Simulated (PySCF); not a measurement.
Compound: OsCp(CO)2(PH2), C7H7O2OsP (singlet state).
SMILES: `[O+]#[C-]->[Os+]1234([PH2])(<-[C-]#[O+])<-[cH]5[cH]->1[cH]->2[cH-]->3[cH]->45`

The closed-shell ground state was solved at several levels (PySCF, density fitting, gas phase). Isolated species at its PBE0-D3(BJ)/def2-SVP geometry, gas phase. Atoms past krypton carry effective core potentials; spin–orbit coupling is left out.

```
                          level  basis functions  HOMO (eV)  LUMO (eV)  gap (eV)  dipole (D)
PBE0/pcSseg-1 (def2-TZVP on Os)              252      -6.28      -0.83      5.45        4.37
            CAM-B3LYP/def2-SVPD              301      -7.51       0.16      7.67        4.40
```

Q: Estimate the row for KT2/pcSseg-1 (def2-TZVP on Os), a basis of 252 functions; the other rows only guide the guess.

A: HOMO -5.32 eV, LUMO -1.78 eV, gap 3.54 eV, dipole 4.32 D.

Q: Over all these levels, which gives the widest orbital gap and which the narrowest?

A: CAM-B3LYP/def2-SVPD (range-separated hybrid) has the widest, 7.67 eV, and KT2/pcSseg-1 (def2-TZVP on Os) (GGA) the narrowest, 3.54 eV. Functional and basis both differ between the two, so the spread mixes both effects.

Q: How far do the dipole and the HOMO energy spread over the levels?

A: The dipole runs from 4.32 to 4.40 D (mean 4.36 D) and the HOMO from -7.51 to -5.32 eV.

Wall time of the runs with 18 atoms in the input: PBE0/pcSseg-1 Os:def2-TZVP NMR shielding, 3.5 min; KT2/pcSseg-1 Os:def2-TZVP NMR shielding, 3.7 min; TDDFT CAM-B3LYP/def2-SVPD, 6.1 min. They ran on one thread of Intel Xeon at 2.5 GHz. This isn't a like-for-like benchmark. The hosts were shared with other jobs, which can slow a run.
